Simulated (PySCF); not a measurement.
Problem. What does the GFN2-xTB structure of `N#Cc1c[c]no1` [radical] look like in three dimensions? (Doublet state.)

Solution. 
```xyz
8
C4HN2O angstrom
N      2.823   -0.094    0.411
C      1.688   -0.153    0.270
C      0.295   -0.185    0.087
C     -0.561    0.831   -0.298
C     -1.791    0.162   -0.293
N     -1.711   -1.073    0.043
O     -0.401   -1.325    0.290
H     -0.333    1.847   -0.534
```

Any rigid rotation of these coordinates is as good. Atoms count from 1 in this order. The C–C distances run from 1.383 Å (C3–C4, aromatic) to 1.405 Å (C2–C3, drawn single), a spread of 0.022 Å. C4 (carbon bonded to 2 C and H) is planar (angles 130.1°, 128.9° and 101.1°, sum 360.0°, 0.00 Å off the plane of its three neighbours). The 5-membered ring C3–C4–C5–N6–O7 has internal angles of 101.1° to 114.0° (sum 540°, against 540° for a flat polygon); it is planar, 0.00 Å rms from its mean plane, widest ring torsion 0°. The C–N distances run from 1.146 Å (N1≡C2, drawn triple) to 1.281 Å (C5–N6, aromatic), a spread of 0.135 Å.

Bonds between heavy atoms (Å): N1≡C2 1.146, C2–C3 1.405, C3–C4 1.383, C4–C5 1.400, C5–N6 1.281, N6–O7 1.357, C3–O7 1.352.

The geometry is computed with GFN2-xTB (gas phase). This method treats the open shell by occupation alone, without spin polarisation.

Point group: Cs (every atom within 0.08 Å of its image). Not checked by GFN2-xTB frequencies.

Run time: the run behind this (8 atoms in its input) took 37 s of wall time on one thread (processor not recorded).
